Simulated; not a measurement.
A set of 12 reactions (substitution), with CCSD(T)/CBS values in kJ/mol:

| reaction | ΔE |
| --- | --- |
| `C[Si@H]1C[C@H]1F` + `[CH2]1[NH][SnH2]1` → `C[N]1[CH2][SnH2]1` + `FC1C[SiH2]1` | 63.0 |
| `FC(F)(Br)I` + HI → `FC(Br)(I)I` + H–F | -3.0 |
| `BC(C)(C)C` + H–F → `BC(C)(C)F` + CH₄ | 24.6 |
| `C[O][Al]([F])[O]C` + `CCSS` → `CCSSC` + `C[O][Al]([OH])[F]` | -70.7 |
| `C=[C]([AlH2])BO` + H₂S → `C=[C]([AlH2])S` + `BO` | 46.0 |
| `CB(N)O[SiH3]` + `O=C[SiH](O)O` → `CO[SiH](O)C=O` + `NBO[SiH3]` | 100.3 |
| `O=C=CNCO` + CH₃NH₂ → `CNCO` + `NC=C=O` | -15.2 |
| `C#C[Si](Cl)(Cl)C#C` + CH₃SH → `C#CSC` + `C#C[SiH](Cl)Cl` | 65.1 |
| `C[Se]B(F)Cl` + `CBBO` → `CBBOC` + `FB(Cl)[SeH]` | 51.8 |
| `CC(O)O[SiH3]` + NH₃ → `NC(O)O[SiH3]` + CH₄ | -3.4 |
| `COC#C[SiH3]` + H₂S → `[SiH3]C#CS` + CH₃OH | -35.8 |
| `CC(C)[Te]B(O)O` + `[SH][InH2]` → `C[S][InH2]` + `CC[Te]B(O)O` | 29.1 |

Program: an electronic-structure code. Geometries: PBE0-D4/def2-TZVP. ΔE: electronic, gas phase. CBS: MP2 limit from def2 TZ/QZ plus the TZ coupled-cluster correction, frozen cores. This one scheme is used for every species. Functionals use def2-TZVPP. B3LYP here is the variant with VWN-RPA as its local correlation; programs differ in this. def2 core potentials past Kr. For Br, I, In, Se, Sn, Te outer-core shells are correlated without core-valence functions, which leaves a few kJ/mol of doubt a bond. Scalar relativity is left out up to krypton. One conformer a species, not always the lowest.

**Question.** Give the mean, mean absolute and largest difference (level minus CCSD(T)/CBS, kJ/mol) for: PBE-D4, PBE0-D4, ωB97X-V, B2PLYP, PBE, PBE0, B3LYP, MP2/def2-TZVPP, SCS-MP2/def2-TZVPP, CCSD/def2-TZVPP, MP2/def2-QZVPP, SCS-MP2/def2-QZVPP, MP2/CBS(def2), CCSD/CBS(def2). (Best estimate.)

**Answer.** The program gave:
| level | mean | mean absolute | largest |
| --- | --- | --- | --- |
| PBE-D4 | -2.5 | 6.5 | 17.6 |
| PBE0-D4 | -0.3 | 5.5 | 21.8 |
| ωB97X-V | -0.1 | 8.2 | 31.0 |
| B2PLYP | -1.4 | 6.5 | 20.7 |
| PBE | -2.9 | 8.6 | 25.6 |
| PBE0 | -0.6 | 7.4 | 28.8 |
| B3LYP | -2.5 | 11.3 | 33.9 |
| MP2/def2-TZVPP | 0.7 | 3.6 | 10.8 |
| SCS-MP2/def2-TZVPP | -0.4 | 2.2 | -5.6 |
| CCSD/def2-TZVPP | 2.0 | 5.5 | 22.2 |
| MP2/def2-QZVPP | -0.1 | 5.0 | -15.4 |
| SCS-MP2/def2-QZVPP | -1.0 | 1.8 | -4.2 |
| MP2/CBS(def2) | -0.7 | 6.3 | -21.7 |
| CCSD/CBS(def2) | 0.6 | 1.8 | 6.5 |

The largest T1 diagnostic in the set is 0.016, for `[CH2]1[NH][SnH2]1` (customary mark 0.02).

CCSD(T)/CBS is a level of theory with its own doubt, and the functionals carry their triple-zeta basis error, so these figures describe this set and don't rank the functionals.

Wall-clock times of runs on species here (2 to 16 atoms): PBE-D4/def2-TZVPP single point (45 runs), 0.2 to 8.5 s each on 2 to 4 threads, plus one NVIDIA H100 GPU for 2 of the runs; wB97X-V/def2-TZVPP single point (45 runs), 0.4 to 18 s each on 2 to 4 threads, plus one NVIDIA H100 GPU for 2 of the runs; PBE0-D4/def2-TZVP relaxation (45 runs), 0.6 s to 1.8 min each on 2 to 4 threads, plus one NVIDIA H100 GPU for 2 of the runs; PBE0-D4/def2-TZVP vibrational analysis (39 runs), 1.2 s to 4.8 min each on 2 to 4 threads, plus one NVIDIA H100 GPU for one of the runs. They ran on various AMD EPYC, Arm Neoverse and Intel Xeon processors (where recorded). Some hosts and some GPUs were shared with other jobs. The program was a development build.
